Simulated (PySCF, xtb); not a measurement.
Os(Cp)2 (C₁₀H₁₀Os), SMILES [Os+2].c1cc[cH-]c1.c1cc[cH-]c1 (of its parts, which are bonded in the computed structure), neutral, multiplicity 1.

GFN2-xTB (xtb) at its own geometry gives an orbital gap of 1.67 eV and a dipole moment of 0.00 D.

The structure is a stationary point at PBE0-D3(BJ)/def2-SVP. The spin state was assumed, not searched. The isomer is the one that the SMILES or the coordinates give; other isomers of the formula were not compared. The def2 effective core potentials stand for the cores of Os; spin–orbit coupling is left out.

### Question
What does r2SCAN/def2-SVP (PySCF) give? (The exact figures need the calculation; the answer reports its results.)

### Answer
gap 5.06 eV (levels -4.89 and 0.18 eV), dipole 0.00 D.
